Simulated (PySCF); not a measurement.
The aim was a calculation of CH2O2, triplet, at a GFN2-xTB geometry (a higher spin typed on purpose: for a closed-shell molecule this is an excited state) with CCSD/def2-SV(P) run with PySCF.

The PySCF input:
```python
from pyscf import gto, scf, cc

mol = gto.Mole()
mol.atom = '''
    O     0.925012   -0.695889    0.132124
    C    -0.340510   -0.197161    0.155210
    O    -0.730364    0.993807   -0.111213
    H     1.469380   -0.326263   -0.588324
    H    -0.983495   -0.874114   -0.510223
'''
mol.basis = 'def2-svp)'
mol.charge = 0
mol.spin = 2
mol.verbose = 4
mol.build()

mf = scf.UHF(mol)
mf.kernel()

mycc = cc.CCSD(mf)
mycc.kernel()
print('E(CCSD) = %.10f' % mycc.e_tot)
```

It wrote (shortened):

```
Traceback (most recent call last):
  File "site-packages/pyscf/gto/basis/__init__.py", line 695, in load
  File "site-packages/basis_set_exchange/api.py", line 213, in get_basis
  File "site-packages/basis_set_exchange/api.py", line 84, in _get_basis_metadata
KeyError: 'Basis set def2-svp) does not exist'

During handling of the above exception, another exception occurred:

Traceback (most recent call last):
  File "input.py", line 15, in <module>
  File "site-packages/pyscf/gto/mole.py", line 2563, in build
  File "site-packages/pyscf/gto/mole.py", line 458, in format_basis
  File "site-packages/pyscf/gto/mole.py", line 493, in converter
  File "site-packages/pyscf/gto/mole.py", line 486, in load
  File "site-packages/pyscf/gto/basis/__init__.py", line 698, in load
pyscf.lib.exceptions.BasisNotFoundError: def2-svp)
```

**Question.** Why isn't this the intended calculation, and what should change?

**Answer.** The basis name is misspelt as def2-svp). The program stops before any SCF cycle: `pyscf.lib.exceptions.BasisNotFoundError: def2-svp)`. Mend: type def2-SV(P).
```diff
 '''
-mol.basis = 'def2-svp)'
+mol.basis = 'def2-sv(p)'
 mol.charge = 0
```
The mended run converges to -188.93536 Eh.
